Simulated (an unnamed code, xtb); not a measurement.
C4H7NO3S: 8 structures ranked

8 gas-phase structures of C4H7NO3S, from a drawn sample of its isomers (lower ones may exist). Each was relaxed with GFN2-xTB; where two conformers were screened, the lower at r2SCAN-D4/def2-SVP//GFN2-xTB is listed:

A. `[H]/N=C/[C@@H]1CCOS1(=O)=O`, a singlet
B. `NC(=O)[C@@H]1CCS1(=O)=O`, a singlet
C. `[H]/N=C/C[S@](=O)CC(=O)O`, a singlet
D. `[H]/N=C\[C@@H](C(=O)O)[S@@](C)=O`, a singlet
E. `CO[C@H](OC=O)C(N)=S`, a singlet
F. `O=S(=O)(O)[C@@H]1CC=NC1`, a singlet
G. `C=C(C(N)=O)S(C)(=O)=O`, a singlet
H. `CCS(=O)(=O)OCC#N`, a singlet

Which do you expect lowest at r2SCAN-D4/def2-SVP//GFN2-xTB, and how would the others follow?

Calculated order at r2SCAN-D4/def2-SVP//GFN2-xTB: E (0.0), D (34.5), B (34.7), C (37.9), G (38.9), F (50.6), A (58.7), H (62.4) kcal/mol. Less than 1 kcal/mol parts D and B; C and G, so the order within those pairs means little.

Energies above the lowest of each column, in kcal/mol; the last columns are at r2SCAN-D4/def2-SVP geometries and were run for some of them only (a dash: not run or not comparable):

```
structure  GFN2-xTB  HF/STO-3G  r2SCAN-D4/def2-SVP//GFN2-xTB  r2SCAN-D4/def2-SVP  CCSD(T)/def2-SVP + ΔMP2/def2-TZVPP
        E       8.2        0.0                           0.0                 0.0                                 0.0
        D      26.7      109.2                          34.5                32.1                                15.2
        B      10.3      216.2                          34.7                32.5                                 4.6
        C      29.0      110.8                          37.9                   –                                   –
        G      28.8      242.8                          38.9                   –                                   –
        F       0.0      230.9                          50.6                   –                                   –
        A       9.6      230.6                          58.7                   –                                   –
        H      23.5      225.8                          62.4                   –                                   –
```

CCSD(T)/def2-SVP + ΔMP2/def2-TZVPP puts E lowest of those it was run on; GFN2-xTB picks F. CCSD(T)/def2-SVP + ΔMP2/def2-TZVPP orders those it was run on as E (0.0), B (4.6), D (15.2) kcal/mol. Some further structures that were screened fall inside this span and aren't listed. Flexible structures stand in one conformer each, not always the lowest. Frequencies (GFN2-xTB) were run for B, D, E alone. The ΔMP2 step shifts differences by up to 40.2 kcal/mol, which makes them less sure. ΔMP2 is the change of the MP2 energy from the smaller to the larger basis.

Over these structures GFN2-xTB departs from r2SCAN-D4/def2-SVP//GFN2-xTB by 18.1 kcal/mol on average once a common shift is removed. The r2SCAN-D4/def2-SVP//GFN2-xTB energy: about 2.8 s on a shared host (unnamed code, xtb 6.7.1).

Hardware used for the timed runs behind this: 4 threads of Arm Neoverse V1. The machines were shared with other jobs. The unnamed code was a development build.
